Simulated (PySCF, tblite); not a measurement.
Isomers of C3H6FOSi (doublet state), one GFN2-xTB conformer each. Single-point energies are computed at B3LYP/pcH-1 (PySCF, gas phase, no added dispersion term), electronic only. GFN2-xTB treats the open shell by occupation alone, and not every SCF solution was tested for stability.

Question: Rank them by B3LYP/pcH-1 energy, lowest first (kJ/mol).
A. `[F:1]/[CH:2]=[CH:3]/[CH:4][O:5][SiH3:6]` (doublet state) with C2–C3–C4–O5 180°, C3–C4–O5–Si6 180°
B. `[F:1]/[CH:2]=[CH:3]/[CH2:4][O:5][SiH2:6]` (doublet state) with C2–C3–C4–O5 0°, C3–C4–O5–Si6 180°, C4–O5–Si6–H 64° and -64°
C. `[CH3:1][O:2][C@@H:3]1[SiH:4][C@H:5]1[F:6]` (doublet state) with C1–O2–C3–Si4 -96°
D. `[CH2:1]=[CH:2][CH2:3][O:4][SiH:5][F:6]` (doublet state) with C1–C2–C3–O4 -116°, C2–C3–O4–Si5 70°, C3–O4–Si5–F6 46°
E. `[CH3:1][O:2][C:3]1[SiH2:4][C@H:5]1[F:6]` (doublet state) with C1–O2–C3–Si4 -111°

Answer: D (0.0), A (155.3), B (196.7), C (370.6), E (406.4).

As drawn, the lowest has an Si–O bond and an Si–F bond, which the highest lacks; the highest has a three-membered ring and an Si–C bond, which the lowest lacks. GFN2-xTB itself gives, in the same order: 0.0, 85.2, 150.8, 374.0, 355.6. Both levels put the same isomer lowest; measured from each level's own lowest isomer, the values differ by up to 70.1 kJ/mol (F/C=C/[CH]O[SiH3]: 85.2 against 155.3).

Question: What happens when harmonic zero-point energies from GFN2-xTB frequencies are added?

Answer: 
| SMILES | ZPE (kJ/mol) | electronic (kJ/mol) | with ZPE (kJ/mol) |
| --- | --- | --- | --- |
| C=CCO[SiH]F | 219.4 | 0.0 | 0.0 |
| F/C=C/[CH]O[SiH3] | 200.5 | 155.3 | 136.4 |
| F/C=C/CO[SiH2] | 210.6 | 196.7 | 187.9 |
| CO[C@@H]1[SiH][C@H]1F | 216.8 | 370.6 | 368.0 |
| CO[C]1[SiH2][C@H]1F | 208.6 | 406.4 | 395.7 |

The zero-point energies span 18.9 kJ/mol. The order is unchanged.

Wall-clock times with 12 atoms in the input: PySCF (5 runs), 45 to 56 s each. They ran on one thread of various Arm Neoverse and Intel Xeon processors. The hosts were shared, so the times are rough.
